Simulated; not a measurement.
Reactions of `CC[NH][AlH2]`.

Calculated with an electronic-structure code (gas phase, PBE0-D4/def2-TZVP geometries, no zero-point term in ΔE). CCSD(T)/CBS adds triple-zeta CCSD(T) − MP2 to the extrapolated MP2 energy (def2 sets, frozen cores). This one scheme is used for every species, atoms too. Open shells (•) are unrestricted, without spin–orbit coupling. Spin–orbit coupling would lower the free atoms: a little for Al, C. For Br, Ga outer-core shells are correlated without core-valence functions, so the limit isn't a true one: a few kJ/mol of doubt a bond, and 10 to 20 or more in all where bonds break to atoms. Scalar relativity is left out up to krypton. One conformer a species, not always the lowest. Close contacts that the SMILES don't draw, and that count in the energies: Al···F 2.00 Å in `FC[S][AlH2]`.

| reaction | CCSD/CBS(def2) (eV) |
| --- | --- |
| `CC[NH][AlH2]` + `BNCC` → `BN(C)CC` + `C[NH][AlH2]` | 0.40 |
| `CC[NH][AlH2]` + `FCS` → `FC[S][AlH2]` + `CCN` | -0.23 |
| `CC[NH][AlH2]` → Al• + 2 C• + 8 H• + N• | 43.03 |
| `CC[NH][AlH2]` + `[CH3][GaH2]` → `[AlH2][CH2][GaH2]` + `CCN` | 0.79 |
| `CC[NH][AlH2]` → `[CH2]` (triplet) + `C[NH][AlH2]` | 4.49 |
| `CC[NH][AlH2]` + `O[SiH2][AlH2]` → `[AlH2][O][SiH2][AlH2]` + `CCN` | -0.66 |
| `CC[NH][AlH2]` + H₂S → `[AlH2][NH]CS` + CH₄ | 0.04 |
| `CC[NH][AlH2]` + `C=C(O)F` → `CC/C=C(/O)F` + `[NH2][AlH2]` | -0.39 |
| `CC[NH][AlH2]` + `C[Si](O)(F)F` → `C[Si](F)(F)[O][AlH2]` + `CCN` | -0.71 |
| `CC[NH][AlH2]` + HBr → `CCBr` + `[NH2][AlH2]` | -0.28 |

**Question.** Give the CCSD(T)/CBS values in the same order. (Estimate.)

**Answer.** The program gave: 0.38, -0.25, 43.52, 0.79, 4.61, -0.64, 0.01, -0.39, -0.68, -0.28 eV.

Largest T1 diagnostic: 0.018, for Al•.

Wall times of runs on species here (2 to 15 atoms): PBE0-D4/def2-TZVP relaxation (22 runs), 0.6 to 71 s each; PBE0-D4/def2-TZVP vibrational analysis (20 runs), 1.7 s to 17 min each. They ran on 2 to 4 threads of various AMD EPYC, Arm Neoverse and Intel Xeon processors (where recorded). Some hosts were shared, so the times are rough. The program was a development build.
